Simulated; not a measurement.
Relaxed structures of CH3OSSi (charge -1), closed shell (PBE0-D4/def2-TZVPD; forces vanish, vibrations not checked; lower isomers may exist, and structures with a doubtful reference or unclear bonds are left out; Å). Program: an electronic-structure code. Basis: def2-TZVPPD. Cores are frozen in the correlated methods.

Q: Rank them by CCSD(T) energy, lowest first, and give each one's height above the lowest. Links in brackets join atoms within 1.22 times the sum of their covalent radii (1.1 for two metals). (An estimate is asked for; the value comes from the calculation.)
A.
CH₃OSSi ([SiH2][CH][O][S]), total charge -1
```
7
angstrom
C 0.1579 -0.2714 -0.0267
Si -0.8920 1.1181 -0.6056
O -0.0939 -1.0665 0.9421
S 0.7911 -2.5571 1.1427
H -1.4567 1.7538 0.6400
H 0.1866 2.0695 -1.0663
H 0.9841 -0.6008 -0.6744
```
B.
CH₃OSSi ([CH2][Si][O][SH]), total charge -1
```
7
angstrom
C -0.0901 0.8347 0.0204
Si -0.2950 -0.6261 -0.9184
O -0.1478 -1.9823 0.1790
S 0.1949 -1.9274 1.7833
H -0.0104 0.9694 1.0994
H -0.0931 1.7773 -0.5316
H 1.0335 -0.8637 1.7968
```
C.
CH₃OSSi ([CH2][SiH]1[O][S]1), total charge -1
```
7
angstrom
C -0.4468 1.1769 -0.1909
Si 0.2212 -0.4113 -0.1345
O -0.5874 -1.7613 0.4315
S 0.8130 -1.7431 1.5158
H -1.0927 1.6089 0.5666
H -0.0126 1.8784 -0.8995
H 1.1052 -0.7485 -1.2890
```

A: Computed: C (0.000 eV), B (0.734 eV), A (2.032 eV). Heights count from the lowest.

T1 diagnostic: at most 0.027. The restricted Hartree–Fock reference is unstable towards an unrestricted one at one or more of these structures.

For scale, one of the runs: CCSD(T)/def2-TZVPPD, 227 basis functions, launched by `dft run in.yaml --threads 2 --pin off --events-out ev --progress --plain --max-ram 4352MiB`. The run took 110 s on 2 CPU threads of an Arm Neoverse V2 (shared host), with 3.6 GiB of host memory at its peak.
